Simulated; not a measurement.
Values are calculated unless marked as measured or tabulated.
Species: Ge I. Configuration: [Ar] 3d9 4s2 4p2 4d1 (not the ground configuration). Level of theory: scalar-relativistic Kohn-Sham, PBE, spin-polarised, spherical densities, point nucleus; open shells are filled with parallel spins first (a radial shooting solver on a logarithmic mesh with Libxc functionals).

Normalised radial functions P(r) = r R(r), r in bohr:

r,4d up
0.001564,0.0000
0.001821,0.0000
0.002137,0.0000
0.002488,0.0000
0.002919,0.0000
0.003399,0.0000
0.003957,0.0000
0.004643,0.0000
0.005405,0.0000
0.006343,0.0000
0.007384,0.0000
0.008597,0.0000
0.01009,0.0000
0.01174,0.0001
0.01378,0.0001
0.01604,0.0001
0.01868,0.0002
0.02192,0.0003
0.02552,0.0005
0.02995,0.0008
0.03486,0.0011
0.04058,0.0017
0.04763,0.0026
0.05544,0.0037
0.06506,0.0055
0.07574,0.0078
0.08818,0.0110
0.1035,0.0155
0.1205,0.0210
0.1414,0.0282
0.1646,0.0366
0.1916,0.0462
0.2248,0.0572
0.2617,0.0678
0.3047,0.0775
0.3576,0.0852
0.4163,0.0889
0.4885,0.0873
0.5687,0.0795
0.6621,0.0653
0.7769,0.0433
0.9045,0.0163
1.061,-0.0179
1.236,-0.0550
1.439,-0.0958
1.688,-0.1411
1.965,-0.1844
2.306,-0.2273
2.685,-0.2627
3.126,-0.2910
3.668,-0.3126
4.27,-0.3260
5.011,-0.3328
5.833,-0.3343
6.791,-0.3318
7.969,-0.3166
9.278,-0.2837
10.89,-0.2332
12.67,-0.1796
14.76,-0.1284
17.32,-0.0819
20.16,-0.0473
23.66,-0.0227
27.54,-0.0096

4d up: eigenvalue -0.698 eV, 1 radial node at r = 0.979 bohr, <r> = 7.53 bohr, 90 % of the charge inside 12.5 bohr.

Cost: the run behind this took 0.18 s on one thread (processor not recorded).
